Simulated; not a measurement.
The numbers below are computed, except where a source is named.
Question: At-, configuration [Rn]. Level of theory: scalar-relativistic Kohn-Sham, LDA (Slater exchange, Perdew-Wang correlation), spin-polarised, spherical densities, finite nucleus; Fermi nuclear charge, rms radius 5.5391 fm; Watson sphere of charge +1 and radius 4.21 bohr (a radial shooting solver on a logarithmic mesh with Libxc functionals). Some entries of the table are withheld. Estimate them.

orbital  occ.  eigenvalue (eV)  <r^2> (bohr^2)  r(max) (bohr)
1s          2        -95781.66       0.0003257       0.009311
2s          2        -17365.99        0.004916        0.05437
2p          6        -14782.52        0.004238        0.04556
3s          2        -4235.500         0.03156         0.1534
3p          6        -3502.200         0.03297         0.1542
3d         10        -2785.396         0.02733         0.1257
4s          2        -995.2521          0.1491         0.3436
4p          6        -754.9183          0.1716            (1)
4d         10        -486.6794          0.1906         0.3685
4f         14        -193.0035          0.2072            (2)
5s          2        -184.6898          0.6953         0.7354
5p          6        -115.0677          0.9011         0.8190
5d         10         -37.9203           1.455         0.9655
6s          2         -18.1421           4.420          1.715
6p          6          -5.9400           9.000          2.215

Answer: 
(1) 4p r(max) (bohr): 0.3637
(2) 4f r(max) (bohr): 0.3270

Timing: the run behind this took 1.3 s (wall time) on one thread (processor not recorded).
